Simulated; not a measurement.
Input (wB97M-V/def2-TZVPD):

Input:
```yaml
crystal:
  periodic: [false, false, false]
  atoms:
    - {symbol: B, position_ang: [-0.00000000, -0.00000000, -0.73477070]}
    - {symbol: N, position_ang: [0.00000000, 0.00000000, 0.57007214]}
    - {symbol: H, position_ang: [-0.00000000, -0.00000000, -1.90320192]}
    - {symbol: H, position_ang: [0.00000000, 0.00000000, 1.58655045]}
basis:
  gaussian:
    orbitals: def2-TZVPD
hamiltonian:
  xc: {name: wB97M-V}
total_charge: 1
magnetization: {spin_polarized: true, initial_magnetization: 1}
output: {forces: true}
```

Output:

```
Functional definition: wB97M-V
integrals: 0.02 GiB planned
446 factors; their error is unknown
integrals: 0.05 GiB planned
172 factors; integrals over basis functions are off by at most 3.2e-5 eV
mean field: 0.35 GiB planned
mean field evaluation 1: about -2181.6417 eV, gradient 4.0e1 eV
mean field evaluation 2: about -2182.2223 eV, gradient 3.6e1 eV
mean field evaluation 4: about -2187.5556 eV, gradient 5.4e-1 eV
mean field evaluation 8: about -2187.5528 eV, gradient 2.1e-1 eV
mean field evaluation 16: about -2187.5529 eV, gradient 2.2e-5 eV
mean field -2187.55292883 eV, -80.3910873580 hartree, gradient 2.2e-5 eV, S^2 0.753485; 0 other end points of the search recorded, 0 dependent functions left out
the calculation of the forces begins
reference -2187.55296350 eV, -80.3910886320 hartree; 7, 6 occupied and 85, 86 virtual orbitals, 446 factors
Total energy: -2187.55296350 eV, -80.3910886320 hartree
Atom 0 at    -0.000000    -0.000000    -0.734771 Å, force     0.000000    -0.000000    -0.046420 eV/Å
Atom 1 at     0.000000     0.000000     0.570072 Å, force    -0.000000    -0.000000     0.033153 eV/Å
Atom 2 at    -0.000000    -0.000000    -1.903202 Å, force    -0.000000     0.000000     0.065625 eV/Å
Atom 3 at     0.000000     0.000000     1.586550 Å, force     0.000000     0.000000    -0.052359 eV/Å
Dipole moment:    -0.000000    -0.000000    -0.059121 e Å
```
